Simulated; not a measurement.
Isomers of C$_{3}$H$_{7}$B, relaxed with PBE0-D4/def2-TZVP; electronic energies, one conformer each and not always the lowest. Functionals use def2-TZVPP; CBS adds triple-zeta CCSD(T) − MP2 to the MP2 limit of def2-TZVPP and def2-QZVPP.

**Question.** Order them by energy at frozen-core CCSD(T)/CBS, lowest first. (Best estimate.)
A. `BC1CC1`
B. `BC(=C)C`
C. `CC1BC1`
D. `B/C=C/C`
E. `CB1CC1`

**Answer.** D (0.0 kJ/mol), B (11.1 kJ/mol), E (17.5 kJ/mol), A (34.2 kJ/mol), C (72.2 kJ/mol).

**Question.** How do PBE-D4, B3LYP, ωB97M-V, MP2/CBS(def2) place them (kJ/mol, against `B/C=C/C`)? (An estimate is asked.)

**Answer.** The calculation gave: 
```tsv
isomer	PBE-D4	B3LYP	ωB97M-V	MP2/CBS(def2)
`CC1BC1`	60.6	80.1	62.9	64.3
`CB1CC1`	0.6	20.8	5.1	9.3
`BC1CC1`	27.9	45.5	28.5	23.3
`BC(=C)C`	15.2	16.1	13.1	11.5
```

B3LYP here is the variant with VWN-RPA as its local correlation; programs differ in this.

Wall-clock times of runs on species here: PBE0-D4/def2-TZVP vibrational analysis (5 runs), 1.9 to 4 min each. They ran on 2 threads of various AMD EPYC and Arm Neoverse processors. Shared hosts; development build.
